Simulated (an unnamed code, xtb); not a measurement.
Zero-point energy: PBE-D3(BJ) against CCSD(T) for 7 period-4 main-group species (kcal/mol; each level at its own relaxed geometries; xtb for GFN1-xTB; the unnamed code for the rest; where no basis is named, def2-TZVP; correlated levels with the program's default frozen cores; DFT functionals carry a dispersion term only where D3 is named; B3LYP without a tag has the VWN-RPA local term).

| species | quantity | PBE-D3(BJ) |
|---|---|---|
| SeH2, singlet | harmonic zero-point energy | 8.24 |
| AsH3, singlet | harmonic zero-point energy | 13.25 |
| [GaH2]+, singlet | harmonic zero-point energy | 7.81 |
| [GeH3]+, singlet | harmonic zero-point energy | 12.74 |
| GeH2, singlet | harmonic zero-point energy | 6.59 |
| [GeHO]+, singlet | harmonic zero-point energy | 7.03 |
| [GaHCl]+, singlet | harmonic zero-point energy | 4.96 |

Question: Predict the sign and size of the difference between PBE-D3(BJ) and CCSD(T) for these rows.

Answer: Over these rows PBE-D3(BJ) lies above CCSD(T) in 0 and below it in 7. Mean signed difference -0.37 kcal/mol (median -0.35), mean absolute 0.37 kcal/mol. Range: -0.68 (AsH3, singlet) to -0.18 ([GaHCl]+, singlet); the mean absolute value is 4.1 % of the mean CCSD(T) value.

| species | quantity | PBE-D3(BJ) | GFN1-xTB | B3LYP/6-31G* | CCSD(T) | PBE-D3(BJ) − CCSD(T) |
|---|---|---|---|---|---|---|
| AsH3, singlet | harmonic zero-point energy | 13.25 | 13.58 | 13.70 | 13.93 | -0.68 |
| [GeH3]+, singlet | harmonic zero-point energy | 12.74 | 11.63 | 12.97 | 13.33 | -0.59 |
| GeH2, singlet | harmonic zero-point energy | 6.59 | 6.99 | 6.73 | 6.98 | -0.40 |
| SeH2, singlet | harmonic zero-point energy | 8.24 | 8.41 | 8.46 | 8.59 | -0.35 |
| [GaH2]+, singlet | harmonic zero-point energy | 7.81 | 7.34 | 7.73 | 8.02 | -0.21 |
| [GeHO]+, singlet | harmonic zero-point energy | 7.03 | 7.28 | 6.90 | 7.24 | -0.21 |
| [GaHCl]+, singlet | harmonic zero-point energy | 4.96 | 4.72 | 4.88 | 5.15 | -0.18 |

CCSD(T) is a level with limits of its own, so these are differences from it and not errors. Atoms up to krypton are treated without relativity. How the rows were picked: each rests on the lowest structure that CCSD(T) found for a species, here main-group singlets alone, and only if it has the bonds drawn (isomer and cluster sets apart). 7 such values of this class stand on points that pass the checks (modes over 15 cm⁻¹, clear bonding, no singlet with degenerate open orbitals and, where defined, T1 under 0.022 for singlets or 0.03 for open shells and <S²> within 0.1 of the pure value); d metals and atoms beyond krypton are not taken. For 7 of them PBE-D3(BJ) reaches like points (same bonds, angles within 12°, torsions within 30°, angle sums at three-coordinate atoms within 8°) that pass too. All of them are shown. Differences are taken before rounding.

GeH2, singlet: The log notes that the restricted HF determinant, a minimum among restricted ones, is lowered by spin polarisation, as is common in HF with low-lying triplets, stretched bonds or diradicals.
